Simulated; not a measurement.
Species: the actinium ion Ac38+. Configuration: [Kr] 4d10 4f5. Calculated with a radial shooting solver on a logarithmic mesh with Libxc functionals: Dirac Kohn-Sham, PBE, spin-unpolarised, spherical densities, finite nucleus; open shells fill j = l - 1/2 first; Fermi nuclear charge, rms radius 5.6697 fm.

Normalised radial functions P(r) = r R(r) (large component), r in bohr:

r,3d5/2,4p1/2
0.00116,0.0001,0.0525
0.001487,0.0002,0.0668
0.00189,0.0003,0.0848
0.002403,0.0006,0.1085
0.003055,0.0012,0.1397
0.003883,0.0024,0.1807
0.004936,0.0048,0.2344
0.006326,0.0095,0.3063
0.008042,0.0183,0.3944
0.01022,0.0347,0.5013
0.013,0.0648,0.6230
0.01652,0.1185,0.7472
0.021,0.2112,0.8483
0.02691,0.3710,0.8835
0.03421,0.6141,0.7910
0.04349,0.9665,0.5159
0.05529,1.4288,0.0384
0.07029,1.9551,-0.5691
0.08936,2.4330,-1.0990
0.1136,2.6942,-1.2404
0.1456,2.5739,-0.7160
0.1851,2.0573,0.3669
0.2352,1.3235,1.5101
0.2991,0.6525,2.0673
0.3802,0.2315,1.7870
0.4833,0.0546,1.0388
0.6193,0.0072,0.3790
0.7873,0.0005,0.0855
1.001,0.0000,0.0103

3d5/2: eigenvalue -4621.7 eV, 0 radial nodes, <r> = 0.145 bohr, 90 % of the charge inside 0.224 bohr. 4p1/2: eigenvalue -2418.0 eV, 2 radial nodes at r = 0.0562, 0.172 bohr, <r> = 0.321 bohr, 90 % of the charge inside 0.462 bohr.

Run time: the calculation behind this took 0.12 s of wall time on one thread (processor not recorded).
